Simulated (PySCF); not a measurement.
C7H12F (doublet state).
Z-matrix (Å and degrees, GFN2-xTB geometry), rows numbered from 1:
```
C 
C   1  1.4651
C   2  1.5585  1  113.14
C   3  1.5379  2  106.91  1  -141.59
C   4  1.5284  3  105.57  2    -7.35
C   5  1.5260  4  103.42  3    30.90
C   6  1.5186  2  111.74  1   -76.53
F   7  1.3756  6  110.63  2   175.84
H   1  1.0737  2  119.74  3    61.62
H   1  1.0718  2  121.80  3  -114.29
H   2  1.0939  1  109.97  3   121.93
H   3  1.0897  2  109.73  1   -21.33
H   3  1.0886  2  109.67  1    96.75
H   4  1.0892  3  111.82  2  -129.10
H   4  1.0902  3  110.08  2   111.05
H   5  1.0888  4  112.69  3   152.48
H   5  1.0918  4  110.44  3   -86.17
H   6  1.0938  2  109.30  1    43.74
H   7  1.0954  6  111.11  2    57.51
H   7  1.0954  6  111.63  2   -65.68
```

The hyperfine couplings belong to this conformer and change with its torsions.

Identity: `[CH2][C@@H]1CCC[C@H]1CF` [radical].

Theory: PySCF 2.14.0, UKS B3LYP, pcH-1 on C F H, non-relativistic, mean-field spin-orbit, GIAO. Isolated species at its GFN2-xTB geometry (one conformer only). The geometry wasn't refined by DFT: couplings that depend on bond lengths, twists or pyramidal angles can differ widely from those at the functional's own minimum. No stability test was run, so a lower SCF solution isn't excluded.

Largest spin populations (Mulliken): C1 (+1.08) and C2 (-0.09). C1 is the only atom above +0.15. The positive populations add up to 1.19 and the negative ones to -0.19, together 2S = 1. The angles at C1 add up to 359.9°, so it is planar; its axial dipolar tensor and the negative couplings of its protons fit spin in a p orbital normal to that plane.

McConnell's relation a(H) = Q·ρ ties the coupling of a proton on a planar π carbon to the spin population of that carbon. What Q do the computed values give?

| H | C | ρ(C) | a(H) (G) | a/ρ (G) |
| --- | --- | --- | --- | --- |
| H9 | C1 | +1.076 | -21.96 | -20.4 |
| H10 | C1 | +1.076 | -22.81 | -21.2 |

These protons share one ρ (within 0.01), so their mean ratio, Q = -20.8 G, is no test of linearity. In every row coupling and population have opposite signs.

Couplings in gauss use g_iso = 2.0026.

On an Intel Xeon at 2.50 GHz with one thread, no GPU, shared host with 64 logical CPUs at a one-minute load of 60, this took 3.7 min (with the writing of density and orbital grids) and 1.0 GiB of memory at its peak.
